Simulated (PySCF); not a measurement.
PySCF input (TPSS/def2-TZVPD):

```python
from pyscf import gto, scf, dft

mol = gto.M(
    atom='''
    Si   -1.16715415    0.12281588    0.09724133
    P     1.13297119   -0.10870010   -0.15156653
    H    -1.67203921   -0.92587735   -0.79830548
    H    -1.37508261    1.51277752   -0.32868322
    H    -1.32102149   -0.13675264    1.54089242
    H     1.72453250   -1.36738446    0.04752699
    H     1.98920092    0.82831611    0.45068846
    ''',
    basis='def2-tzvpd',
    charge=1,
    spin=1,
    verbose=4,
)

mf = dft.UKS(mol, xc='tpss').density_fit(auxbasis='def2-universal-jkfit')
mf.grids.level = 3
mf.conv_tol = 1e-9
mf.max_cycle = 100
mf.max_memory = 1500
mf.kernel()
if not mf.converged:
    mf = mf.newton()
    mf.kernel(mf.make_rdm1())
for _ in range(2):
    mo, _, stable, _ = mf.stability(return_status=True)
    if stable:
        break
    mf.kernel(mf.make_rdm1(mo, mf.mo_occ))
mf.analyze()
```

Output:

```
PySCF version 2.14.0

[INPUT] verbose = 4
[INPUT] num. atoms = 7
[INPUT] num. electrons = 33
[INPUT] charge = 1
[INPUT] spin (= nelec alpha-beta = 2S) = 1
[INPUT] symmetry False subgroup None
[INPUT] Mole.unit = angstrom
[INPUT] Symbol           X                Y                Z      unit          X                Y                Z       unit  Magmom
[INPUT]  1 Si    -1.167154150000   0.122815880000   0.097241330000 AA   -2.205601688650   0.232088376947   0.183759481688 Bohr   0.0
[INPUT]  2 P      1.132971190000  -0.108700100000  -0.151566530000 AA    2.141005256123  -0.205413418713  -0.286419231351 Bohr   0.0
[INPUT]  3 H     -1.672039210000  -0.925877350000  -0.798305480000 AA   -3.159696176434  -1.749654616438  -1.508578720939 Bohr   0.0
[INPUT]  4 H     -1.375082610000   1.512777520000  -0.328683220000 AA   -2.598529531552   2.858735200199  -0.621121267540 Bohr   0.0
[INPUT]  5 H     -1.321021490000  -0.136752640000   1.540892420000 AA   -2.496368820765  -0.258425036411   2.911864661218 Bohr   0.0
[INPUT]  6 H      1.724532500000  -1.367384460000   0.047526990000 AA    3.258894117911  -2.583982136386   0.089812994625 Bohr   0.0
[INPUT]  7 H      1.989200920000   0.828316110000   0.450688460000 AA    3.759044945533   1.565290592465   0.851677756902 Bohr   0.0

nuclear repulsion = 88.4433910170145
number of shells = 55
number of NR pGTOs = 193
number of NR cGTOs = 131
basis = def2-tzvpd
ecp = {}

******** <class 'pyscf.df.df_jk.DFUKS'> ********
method = DFUKS
initial guess = minao
damping factor = 0
level_shift factor = 0
DIIS = <class 'pyscf.scf.diis.CDIIS'>
diis_start_cycle = 1
diis_space = 8
diis_damp = 0
SCF conv_tol = 1e-09
SCF conv_tol_grad = None
SCF max_cycles = 100
direct_scf = False
number electrons alpha = 17  beta = 16
XC library pyscf.dft.libxc version 7.1.2
    S. Lehtola, C. Steigemann, M. J. T. Oliveira, and M. A. L. Marques,  SoftwareX 7, 1–5 (2018)
XC functionals = tpss
    J. Tao, J. P. Perdew, V. N. Staroverov, and G. E. Scuseria,  Phys. Rev. Lett. 91, 146401 (2003)
    J. P. Perdew, J. Tao, V. N. Staroverov, and G. E. Scuseria,  J. Chem. Phys. 120, 6898 (2004)
    J. Tao, J. P. Perdew, V. N. Staroverov, and G. E. Scuseria,  Phys. Rev. Lett. 91, 146401 (2003)
    J. P. Perdew, J. Tao, V. N. Staroverov, and G. E. Scuseria,  J. Chem. Phys. 120, 6898 (2004)
radial grids:
    Treutler-Ahlrichs [JCP 102, 346 (1995); DOI:10.1063/1.469408] (M4) radial grids

becke partition: Becke, JCP 88, 2547 (1988); DOI:10.1063/1.454033
pruning grids: <function nwchem_prune>
grids dens level: 3
symmetrized grids: False
atomic radii adjust function: <function treutler_atomic_radii_adjust>
small_rho_cutoff = 0
Set gradient conv threshold to 3.16228e-05
tot grids = 87400
init E= -633.685911904841
  alpha nocc = 17  HOMO = -0.237080671211654  LUMO = -0.0694578109500803
  beta  nocc = 16  HOMO = -0.350169000689947  LUMO = -0.237080671211647
[...]
  beta  nocc = 16  HOMO = -0.537928753578865  LUMO = -0.40047892337887
  HOMO = -0.479963767539  LUMO = -0.400478923379  gap/eV = 2.16289
Extra cycle  E= -633.594027566702  delta_E= -5.57e-12  |g|= 8.13e-06  |ddm|= 1.53e-05
converged SCF energy = -633.594027566702  <S^2> = 0.75622199  2S+1 = 2.0062123
uhf_internal: lowest eigs of H = [0.39748741 0.43375096 0.446842  ]
<class 'pyscf.df.df_jk.DFUKS'> wavefunction is stable in the internal stability analysis
**** SCF Summaries ****
Total Energy =                        -633.594027566701811
Nuclear Repulsion Energy =              88.443391017014477
One-electron Energy =                -1044.006838023111413
Two-electron Energy =                  321.969419439395040
Two-electron Coulomb Energy =          367.770646346292608
DFT Exchange-Correlation Energy =      -45.801226906897590
HOMO-LUMO gap [eV] =                     2.162892777177968
**** MO energy ****
                             alpha | beta                alpha | beta
MO #1   energy= -76.8733702427693  | -76.8688243029547  occ= 1 | 1
MO #2   energy= -65.9053455117698  | -65.9053283158321  occ= 1 | 1
MO #3   energy= -6.64861724291621  | -6.64437657273693  occ= 1 | 1
MO #4   energy= -5.34233390380369  | -5.3423027092984   occ= 1 | 1
MO #5   energy= -4.83145192955709  | -4.82098323765615  occ= 1 | 1
MO #6   energy= -4.82392638002763  | -4.81935408326012  occ= 1 | 1
MO #7   energy= -4.82217093951396  | -4.81914731703192  occ= 1 | 1
MO #8   energy= -3.72069261710202  | -3.72056943813396  occ= 1 | 1
MO #9   energy= -3.71377538052484  | -3.71378605604439  occ= 1 | 1
MO #10  energy= -3.71351893274975  | -3.71350387419968  occ= 1 | 1
MO #11  energy= -0.858179179720139 | -0.832103084493896 occ= 1 | 1
MO #12  energy= -0.71299279573565  | -0.709604291062574 occ= 1 | 1
MO #13  energy= -0.623531849243355 | -0.618260573272387 occ= 1 | 1
MO #14  energy= -0.55977259404721  | -0.548955410338244 occ= 1 | 1
MO #15  energy= -0.544738467806837 | -0.538193482467007 occ= 1 | 1
MO #16  energy= -0.537932785165577 | -0.537928753578865 occ= 1 | 1
MO #17  energy= -0.479963767538894 | -0.40047892337887  occ= 1 | 0
MO #18  energy= -0.250983503659449 | -0.235093445255454 occ= 0 | 0
MO #19  energy= -0.243131507174258 | -0.233616707137655 occ= 0 | 0
MO #20  energy= -0.203925634683063 | -0.188380941745473 occ= 0 | 0
MO #21  energy= -0.188971561500013 | -0.176532533599778 occ= 0 | 0
MO #22  energy= -0.181020661309018 | -0.172470379388351 occ= 0 | 0
MO #23  energy= -0.172056997457773 | -0.16177258698106  occ= 0 | 0
MO #24  energy= -0.13325817593253  | -0.121324404650556 occ= 0 | 0
MO #25  energy= -0.101967581025175 | -0.0977721206688536 occ= 0 | 0
MO #26  energy= -0.0949165367803745 | -0.0898727713672275 occ= 0 | 0
MO #27  energy= -0.0938495915243367 | -0.0839560571948392 occ= 0 | 0
MO #28  energy= -0.0880986878237434 | -0.0739336997755601 occ= 0 | 0
MO #29  energy= -0.0751776377282226 | -0.0652608668604387 occ= 0 | 0
MO #30  energy= -0.0612973625140095 | -0.0581038626972494 occ= 0 | 0
MO #31  energy= -0.0548017472501919 | -0.045802808669361 occ= 0 | 0
MO #32  energy= -0.0495201630388974 | -0.0417438860285586 occ= 0 | 0
MO #33  energy= 0.00123989516924106 | 0.00562387900518095 occ= 0 | 0
MO #34  energy= 0.0111144891215762 | 0.015315260024377  occ= 0 | 0
MO #35  energy= 0.015776355388594  | 0.0192003017851115 occ= 0 | 0
MO #36  energy= 0.0204204458213146 | 0.0219401775944958 occ= 0 | 0
MO #37  energy= 0.0377965796299196 | 0.0459444714531826 occ= 0 | 0
MO #38  energy= 0.0508317352185216 | 0.0545032383273762 occ= 0 | 0
MO #39  energy= 0.0533589085686713 | 0.0608539736064282 occ= 0 | 0
MO #40  energy= 0.0581454618607302 | 0.0621615731086491 occ= 0 | 0
MO #41  energy= 0.0648432357441341 | 0.0705131827137624 occ= 0 | 0
MO #42  energy= 0.0863017115743666 | 0.0924054292897828 occ= 0 | 0
MO #43  energy= 0.0870912899122537 | 0.0930987640656115 occ= 0 | 0
MO #44  energy= 0.103414056969475  | 0.112277177574963  occ= 0 | 0
MO #45  energy= 0.115041899265205  | 0.120800554363896  occ= 0 | 0
MO #46  energy= 0.141991637979881  | 0.148700768021293  occ= 0 | 0
MO #47  energy= 0.142931227365808  | 0.153941890850583  occ= 0 | 0
MO #48  energy= 0.143829629757514  | 0.160981272586887  occ= 0 | 0
MO #49  energy= 0.160723893113385  | 0.165799475292994  occ= 0 | 0
MO #50  energy= 0.173845911165355  | 0.183505174304863  occ= 0 | 0
MO #51  energy= 0.178459794197795  | 0.196307928584352  occ= 0 | 0
MO #52  energy= 0.187470288030802  | 0.20373882058193   occ= 0 | 0
MO #53  energy= 0.200113522748826  | 0.212426087822756  occ= 0 | 0
MO #54  energy= 0.21007187889343   | 0.216075296348581  occ= 0 | 0
MO #55  energy= 0.215678408261921  | 0.220161838835013  occ= 0 | 0
MO #56  energy= 0.226523642992839  | 0.230983751405346  occ= 0 | 0
MO #57  energy= 0.227149589193919  | 0.238033378354042  occ= 0 | 0
MO #58  energy= 0.255024054194391  | 0.259042833520045  occ= 0 | 0
MO #59  energy= 0.263251815984485  | 0.268743610967709  occ= 0 | 0
MO #60  energy= 0.277202907266045  | 0.283381261120477  occ= 0 | 0
MO #61  energy= 0.284121541318695  | 0.284890480953883  occ= 0 | 0
MO #62  energy= 0.296998074847047  | 0.308356587386567  occ= 0 | 0
MO #63  energy= 0.30388660781211   | 0.311321379002652  occ= 0 | 0
MO #64  energy= 0.309425035201599  | 0.311833975076735  occ= 0 | 0
MO #65  energy= 0.353713623586028  | 0.361493923035942  occ= 0 | 0
MO #66  energy= 0.358713169179258  | 0.369780103510868  occ= 0 | 0
MO #67  energy= 0.402071958441159  | 0.414039594050127  occ= 0 | 0
MO #68  energy= 0.437772112651741  | 0.451951684480839  occ= 0 | 0
MO #69  energy= 0.45169280713823   | 0.457898171844246  occ= 0 | 0
MO #70  energy= 0.501581076747296  | 0.510452884486291  occ= 0 | 0
MO #71  energy= 0.51271173301286   | 0.520524651426767  occ= 0 | 0
MO #72  energy= 0.568426458815601  | 0.585302799058212  occ= 0 | 0
MO #73  energy= 0.610797342470345  | 0.632209375390763  occ= 0 | 0
MO #74  energy= 0.768503400345589  | 0.77075804730033   occ= 0 | 0
MO #75  energy= 0.786573517991215  | 0.799684968416994  occ= 0 | 0
MO #76  energy= 0.790606300446243  | 0.800928064094721  occ= 0 | 0
MO #77  energy= 0.84823057653859   | 0.858197474107266  occ= 0 | 0
MO #78  energy= 0.877681676523514  | 0.882841090423103  occ= 0 | 0
MO #79  energy= 0.897563014743534  | 0.901688166085172  occ= 0 | 0
MO #80  energy= 0.917090532478754  | 0.927361181615999  occ= 0 | 0
MO #81  energy= 0.934503211048829  | 0.938474644620789  occ= 0 | 0
MO #82  energy= 0.948122633799501  | 0.956185704360653  occ= 0 | 0
MO #83  energy= 0.951296281147368  | 0.957271373295055  occ= 0 | 0
MO #84  energy= 0.960544629133642  | 0.976879278052722  occ= 0 | 0
MO #85  energy= 0.996387103301252  | 1.03375437303005   occ= 0 | 0
MO #86  energy= 1.03549637742632   | 1.07183881280562   occ= 0 | 0
MO #87  energy= 1.07751403812791   | 1.09755004115366   occ= 0 | 0
MO #88  energy= 1.08433196790017   | 1.11243501983788   occ= 0 | 0
MO #89  energy= 1.08998013577303   | 1.11579430988428   occ= 0 | 0
MO #90  energy= 1.11796578060847   | 1.14316663269362   occ= 0 | 0
MO #91  energy= 1.13811409949422   | 1.16410148074352   occ= 0 | 0
MO #92  energy= 1.1463703177887    | 1.16439340148295   occ= 0 | 0
MO #93  energy= 1.22160613447367   | 1.25056080236008   occ= 0 | 0
MO #94  energy= 1.26793735281538   | 1.29303331697911   occ= 0 | 0
MO #95  energy= 1.30076054083142   | 1.31220735758296   occ= 0 | 0
MO #96  energy= 1.3094848327823    | 1.31501917641301   occ= 0 | 0
MO #97  energy= 1.33207966564881   | 1.3647139789638    occ= 0 | 0
MO #98  energy= 1.42435751172185   | 1.44151423976133   occ= 0 | 0
MO #99  energy= 1.46598569103198   | 1.48701089554428   occ= 0 | 0
MO #100 energy= 1.48335793080221   | 1.50169958590308   occ= 0 | 0
MO #101 energy= 1.5127048256341    | 1.54004533904996   occ= 0 | 0
MO #102 energy= 1.5239712672404    | 1.55182028512908   occ= 0 | 0
MO #103 energy= 1.63928120189486   | 1.64259348507358   occ= 0 | 0
MO #104 energy= 1.64024006585575   | 1.64643928484064   occ= 0 | 0
[...]
```
